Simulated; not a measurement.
Gas-phase electronic energies from the program, PBE0-D4/def2-TZVP geometries. CCSD(T)/CBS adds triple-zeta CCSD(T) − MP2 to the extrapolated MP2 energy (def2 sets, frozen cores). Each species was taken in one conformer, which may not be the lowest. Close contacts that the SMILES don't draw, and that count in the energies: H···B 1.34 Å in `BB[SiH2]O`.

Reaction (cleavage of the B–B bond): `BB[SiH2]O` + `C=C(S)Cl` → `BSC(=C)Cl` + `B[SiH2]O`

| species | MP2/def2-TZVPP energy (Eh) |
| --- | --- |
| `BB[SiH2]O` | -417.27815 |
| `C=C(S)Cl` | -935.22344 |
| `BSC(=C)Cl` | -960.60768 |
| `B[SiH2]O` | -391.91841 |

**Question.** Work out ΔE.

**Answer.** ΔE = (-960.60768) + (-391.91841) − (-417.27815) − (-935.22344) = -0.02450 Eh = -0.67 eV. CCSD(T)/CBS gives -0.67 eV.

Largest T1 diagnostic among the species: 0.014.

From PBE to PBE0 (25 % exact exchange), in def2-TZVPP and without D4, ΔE moves by −0.11 eV. Leaving LDA and LC-ωPBE aside and taking each functional with its dispersion term where it has one, the values, not all of them listed here, spread over 0.55 eV, from BHLYP-D4 to PBE-D4. LDA lies +0.29 eV from PBE without D4.

Wall times of runs on species here (7 to 10 atoms): LC-wPBE/def2-TZVPP single point (4 runs), 1.8 to 2.7 s each; PBE0-D4/def2-TZVP vibrational analysis (4 runs), 49 s to 1.9 min each. They ran on 2 to 4 threads of Arm Neoverse V2 (where recorded). Some hosts were shared with other jobs. The program was a development build.
